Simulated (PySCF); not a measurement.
Unknown compound

The spectra below were simulated for a compound C₆H₇P.

1H NMR (400 MHz, computed): δ 2.35 (m, 1H), 2.14 (s, 3H), 1.56 (m, 3H).

13C{1H} NMR (computed): δ 109.4, 98.9, 88.4, 81.9, 20.0, 6.2.

- GFN2-xTB geometry
- NMR shieldings at PBE0/pcSseg-1/GIAO
- code: PySCF 2.14.0 with density-fitted response routines
- no solvent, one computed conformer, rapidly exchanging positions averaged, non-relativistic

Shifts are taken against calculated references (same method and geometry level): TMS for 1H and 13C.

Which candidate is it?
A. Cc1ccccp1
B. C#CP(C#C)CC
C. C#CP(C)C#CC
D. Cc1ccpcc1
E. Pc1ccccc1
F. C#CC/P=C/C=C

## Answers

C. 

- 6 carbon signals for 6 carbons: no two carbons are equivalent.
- Carbon types of the structure: 3 × C, 1 × CH, 2 × CH3, which accounts for all hydrogens.
- δC 109.4, 88.4, 81.9: alkyne carbon.
- δC 98.9: terminal alkyne carbon; sp carbons lie upfield of alkene carbons because the cylindrical π system leaves one tensor component strongly shielded.
- δC 20.0: methyl carbon bonded to P.
- δC 6.2: propargylic methyl carbon; a saturated carbon with 1 carbon neighbour and no heteroatom attached.
- δH 2.35: hydrogen on a terminal alkyne carbon; it lies on the axis of the triple bond, in its shielding cone.

The others: C#CC/P=C/C=C would give 6 signals for carbon-bound and other non-exchanging H, not 3; C#CP(C#C)CC would give 4 carbon signals, not 6; Cc1ccpcc1 would give 4 carbon signals, not 6; Cc1ccccp1 would give 5 signals for carbon-bound and other non-exchanging H, not 3; Pc1ccccc1 would give 4 carbon signals, not 6.

Splittings by 31P in the carbon and heteronuclear signals aren't shown, as no couplings were computed. Shifts are as computed. Against solution values, carbons near 30 ppm lie about +3 ppm off and those near 130 ppm about +5 ppm. Of 1211 compounds with measured shifts, 218 miss one by over three times the rms of a fit or turn the order of signals round; such compounds aren't used in these exercises. No couplings were computed; multiplicities are counted from neighbouring protons, with m where these are inequivalent, close in shift, in a saturated or five-membered ring or joined by F or P, and br s for small geminal =CH2 splittings.

Run times: 6 timed runs behind this (PBE0/pcSseg-1 NMR shielding; inputs of 14 atoms) took 14 to 43 s of wall time each (median 19 s), on one thread of Arm Neoverse N1 or Arm Neoverse V2 (where recorded). Some hosts were shared with other jobs.
